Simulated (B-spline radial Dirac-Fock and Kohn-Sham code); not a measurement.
## Binding energies of Ac⁸³⁺ at several levels of theory

System: Ac⁸³⁺, configuration [He] 2s2 2p2.

The density-functional columns are spherical, spin-unpolarised Dirac-Kohn-Sham results without Breit or QED terms: −ε is minus the orbital energy of the initial state and ΔSCF the difference of two total energies. The reference in the last column comes from ΔSCF Dirac-Fock with Breit, self-energy and vacuum polarisation, finite nucleus, configuration average. All numbers are from a radial finite-basis atomic code, in eV; a selection of levels is shown. For the 1s level of heavy atoms much of the gap between ΔSCF and the reference is the Breit and QED part, -583.3 eV here; for other levels the error of the functional can be larger.

```
level    LDA −ε  LDA ΔSCF  Dirac-Fock
    K  117224.8  118036.3    117431.0
   L1   28922.1   29122.5     29041.1
 L2,3   26200.4   26421.3     26379.1
```

Values without a named source are computed, but for edge energies of neutral atoms, which are taken from tables.
